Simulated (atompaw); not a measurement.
## Building the PAW (atompaw) potential for thallium (Tl) (PBE, scalar-relativistic).

atompaw 4.2.0.5 input, output lines left out:

```
Tl 81
GGA-PBE scalarrelativistic loggrid 2001 logderivrange -3 5 201
6 6 5 4 0 0
6 1 1
0 0 0
c
c
c
c
c
v
c
c
c
c
v
c
c
v
c
2
3.00 2.25 2.20 2.30
y
0.05
n
y
1.85
n
y
-0.05
n
custom polynom2 7 10 vanderbiltortho besselshape
bessel
1.80
1.80
3.00
3.00
3.00
1.85
```

All-electron outer shells of the reference configuration (PBE, scalar-relativistic, ld1.x):

```csv
shell,level (eV),outermost node (bohr),outermost maximum (bohr)
4f,-114.03,–,0.36
5p,-76.10,0.50,0.91
5d,-15.49,0.53,1.11
6s,-9.55,1.04,2.08
6p,-2.37,1.23,2.91
```

Does this generation succeed?

No. atompaw 4.2.0.5 stopped with "atompaw: The overlap operator has at least one negative eigenvalue!": the overlap operator built from these waves and projectors is not positive definite.

Time and hardware: the atompaw run behind this lasted 11 s of wall time on one thread (processor not recorded).
